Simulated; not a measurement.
Values are calculated unless marked as measured or tabulated.
Cf8+, 90 electrons, occupied as [Rn] 5f4. Level of theory: non-relativistic Kohn-Sham, LDA (Slater exchange, Perdew-Wang correlation), spin-unpolarised, spherical densities, point nucleus; relativity is left out, which matters for an element this heavy (a radial shooting solver on a logarithmic mesh with Libxc functionals).

Normalised radial functions P(r) = r R(r), r in bohr:

| r | 5p |
|---|---|
| 0.001624 | 0.0060 |
| 0.002165 | 0.0104 |
| 0.002888 | 0.0179 |
| 0.003852 | 0.0304 |
| 0.005138 | 0.0507 |
| 0.006853 | 0.0827 |
| 0.00914 | 0.1308 |
| 0.01219 | 0.1986 |
| 0.01626 | 0.2844 |
| 0.02169 | 0.3742 |
| 0.02892 | 0.4323 |
| 0.03858 | 0.3977 |
| 0.05186 | 0.1972 |
| 0.06917 | -0.1599 |
| 0.09226 | -0.5197 |
| 0.1231 | -0.5665 |
| 0.1641 | -0.0817 |
| 0.2189 | 0.6403 |
| 0.292 | 0.8154 |
| 0.3894 | 0.0211 |
| 0.5194 | -1.0830 |
| 0.6927 | -1.4501 |
| 0.9239 | -0.9680 |
| 1.232 | -0.3624 |
| 1.644 | -0.0728 |
| 2.192 | -0.0069 |
| 2.924 | -0.0002 |
| 3.9 | 0.0000 |

5p: eigenvalue -366.85 eV, 3 radial nodes at r = 0.0615, 0.170, 0.391 bohr, <r> = 0.698 bohr, 90 % of the charge inside 0.987 bohr.

Timing: the run behind this took 0.14 s (wall time) on one thread (processor not recorded).
